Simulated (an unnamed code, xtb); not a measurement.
**Isomers of C2H11B3NP in order of energy**

4 gas-phase structures of C2H11B3NP, from a drawn sample of its isomers (lower ones may exist). Each was relaxed with GFN2-xTB; where two conformers were screened, the lower at r2SCAN-D4/def2-SVP is listed:

A. `BNBPB(C)C`, a singlet
B. `BP(BN)B(C)C`, a singlet
C. `BPBNB(C)C`, a singlet
D. `BPBNBCC`, a singlet

Q: Make a reasoned guess at their ranking by r2SCAN-D4/def2-SVP single-point energy.

A: Calculated order at r2SCAN-D4/def2-SVP: A (0.000), C (0.028), B (0.435), D (0.630) eV. Less than 1 kcal/mol parts A and C, so the order within that pair means little.

Energies above the lowest of each column, in eV; the last columns are at PBE0-D3(BJ)/def2-SVP geometries (a dash: not run or not comparable):

| structure | GFN2-xTB | HF/STO-3G | r2SCAN-D4/def2-SVP | PBE0-D3(BJ)/def2-SVP | CCSD(T)/def2-SVP + ΔMP2/def2-TZVPP |
| --- | --- | --- | --- | --- | --- |
| A | 0.034 | 0.000 | 0.000 | 0.000 | 0.000 |
| C | 0.058 | 0.190 | 0.028 | 0.036 | 0.062 |
| B | 0.766 | 0.902 | 0.435 | 0.437 | 0.450 |
| D | 0.000 | 0.553 | 0.630 | 0.583 | – |

CCSD(T)/def2-SVP + ΔMP2/def2-TZVPP puts A lowest of those it was run on; GFN2-xTB picks D. Flexible structures stand in one conformer each, not always the lowest. Frequencies (GFN2-xTB) were run for A, B, C alone. ΔMP2 is the change of the MP2 energy from the smaller to the larger basis.

Over these structures GFN2-xTB departs from r2SCAN-D4/def2-SVP by 0.286 eV on average once a common shift is removed. The r2SCAN-D4/def2-SVP energy: about 1.3 s on a shared host. (unnamed code, xtb 6.7.1.)

Hardware for the timed runs behind this: 4 threads of Intel Xeon 6975P-C (Granite Rapids). The machines were shared with other jobs. The unnamed code was a development build.
